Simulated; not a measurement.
One change: `N[CH2][SbH][CH]=O` becomes `[CH3][SbH][CH2]N`.

PBE0-D4/def2-TZVP geometries, multiplicity 1. Each molecule was computed in one conformer, which needn't be the lowest.

Elements past krypton have def2 core potentials.

```csv
property,`N[CH2][SbH][CH]=O`
HOMO energy (ωB97M-V/def2-TZVPP) / eV,-8.60
LUMO energy (B3LYP/def2-TZVPP) / eV,-1.56
LUMO energy (PBE/def2-TZVPP) / eV,-2.42
HOMO–LUMO gap (PBE/def2-TZVPP) / eV,2.81
size of the dipole moment (B3LYP/def2-TZVPP) / D,1.34
HOMO–LUMO gap (PBE0/def2-TZVPP) / eV,5.15
```

(1) What does the change do to each property? (Best estimate.)

## Answers

(1) The program gave:
```tsv
property	`[CH3][SbH][CH2]N`	shift
HOMO energy (ωB97M-V/def2-TZVPP) / eV	-8.06	0.54
LUMO energy (B3LYP/def2-TZVPP) / eV	-0.33	1.23
LUMO energy (PBE/def2-TZVPP) / eV	-0.79	1.63
HOMO–LUMO gap (PBE/def2-TZVPP) / eV	4.05	1.24
size of the dipole moment (B3LYP/def2-TZVPP) / D	0.84	-0.50
HOMO–LUMO gap (PBE0/def2-TZVPP) / eV	5.88	0.73
```

With PBE0 the HOMO rises by 0.51 eV and the LUMO rises by 1.23 eV, so the gap widens by about 0.72 eV. PBE moves the HOMO by 0.40 eV and ωB97M-V by 0.54 eV. Dipoles are sizes alone; their direction can turn.

B3LYP here is the variant with VWN-RPA as its local correlation; programs differ in this.

Spin–orbit coupling is left out; it splits and shifts lone-pair levels of the heavy atoms by tenths of an eV.

Positive LUMOs are unbound, so they and the gaps depend on the basis.

Wall times of runs on species here (11 to 12 atoms): PBE0-D4/def2-TZVPP single point (2 runs), 3.3 to 3.4 s each; wB97M-V/def2-TZVPP single point (2 runs), 13 to 14 s each; PBE0-D4/def2-TZVP relaxation (2 runs), 39 to 58 s each. They ran on 4 threads of Arm Neoverse V1. The hosts were shared, and the program was a development build.
